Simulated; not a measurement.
Correlation energies from several functionals, in hartree. Species: Pd [Kr] 4d10; Ar [Ar]; Xe51+ [He] 2s1; Rb [Kr] 5s1; Ac77+ [Ne] 3s2. Calculated with a radial shooting solver on a logarithmic mesh with Libxc functionals: non-relativistic Kohn-Sham, exchange-only B88, spin-polarised, spherical densities, point nucleus. Every spin shell is full or empty, so the densities are truly spherical. Functionals are evaluated on that one density, not self-consistently.

functional       Pd        Ar      Xe51+       Rb     Ac77+
PW92        -4.3387   -1.4227   -0.37095  -3.3432   -1.7068
VWN5        -4.3577   -1.4291   -0.37160  -3.3582   -1.7110
PZ          -4.3366   -1.4207   -0.37159  -3.3412   -1.7149
Wigner      -2.4550  -0.92942   -0.11969  -1.9267  -0.67096
PBEsol      -2.7315  -0.81571  -0.077995  -2.0533  -0.62331
P86         -2.7320  -0.79863   -0.28242  -2.0477   -1.1184
revTPSS     -2.4433  -0.72449  -0.059159  -1.8261  -0.52421
B95         -2.9191  -0.81460   -0.13153  -2.1615  -0.93704

Timing: 5 timed runs behind this took 0.07 to 0.23 s of wall time each (median 0.14 s), on one thread (processor not recorded).
